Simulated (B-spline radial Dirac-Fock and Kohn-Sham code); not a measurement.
## Core-level shifts of polonium with charge state

These are calculated numbers from a radial finite-basis atomic code; the model is Dirac-Fock energy differences between relaxed states, corrected for Breit and QED terms. Each ion is free and in its tabulated ground configuration. Correlation energy is missing from these numbers.

Reference: Po⁵⁷⁺, [Ar] 3d9, with K 96659.8 eV, L1 20401.7 eV, L3 17281.5 eV, M2 7093.8 eV, M4,5 5987.8 eV. Shifts from it, in eV (a dash: the subshell is empty, belongs to an open shell averaged over j, or its hole state is left out as unreliable):

```
  ion  configuration        K       L1       L3       M2     M4,5
Po⁵⁸⁺       [Ar] 3d8        ?        ?        ?        ?        ?
Po⁵⁹⁺       [Ar] 3d7   +396.8   +382.0   +382.4   +292.6   +310.8
Po⁶⁰⁺       [Ar] 3d6   +598.8   +576.2   +576.8   +440.9   +468.6
Po⁶¹⁺       [Ar] 3d5   +803.4   +772.5   +773.3   +590.5   +627.9
Po⁶²⁺       [Ar] 3d4  +1010.3   +970.9   +971.9   +741.5   +788.8
Po⁶³⁺       [Ar] 3d3  +1219.8  +1171.3  +1172.7   +893.8   +951.3
Po⁶⁴⁺       [Ar] 3d2  +1431.7  +1373.9  +1375.5  +1047.4  +1115.4
Po⁶⁵⁺       [Ar] 3d1  +1646.1  +1578.5  +1580.5  +1202.3  +1281.1
Po⁶⁶⁺   [Ne] 3s2 3p6  +1862.9  +1785.2  +1787.6  +1358.6        –
```

Q: Give the missing shifts for Po⁵⁸⁺.

A: K +197.2, L1 +190.0, L3 +190.1, M2 +145.6, M4,5 +154.6 (eV).
